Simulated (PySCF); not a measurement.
These are ωB97X-D3(BJ)/def2-TZVP // PBE0-D3(BJ)/def2-TZVP (PySCF) values and carry that method's errors. Isolated molecules, 0 K electronic values unless said otherwise. One relaxed conformer stands for a flexible species; it need not be the lowest. Excitations are Tamm–Dancoff values on a coarser integration grid. The basis has no diffuse functions, so Rydberg states are missing or too high.

Reference species (SMILES): `BB=C=B` (neutral, multiplicity 1).

```json
{
 "S1 excitation (TDA)": "2.75 eV",
 "LUMO": "-1.30 eV",
 "S1 oscillator strength": "0.000"
}
```

After one change: the S1 excitation (TDA) goes up by 0.64 eV; the LUMO rises by 0.07 eV; the S1 oscillator strength hardly moves.

Which change was made? The new species is one of these.
A) `BC1=BB1`
B) `CB1B=B1`
C) `BB1B=C1`
D) `B1B2CB12`

C, `BB1B=C1`
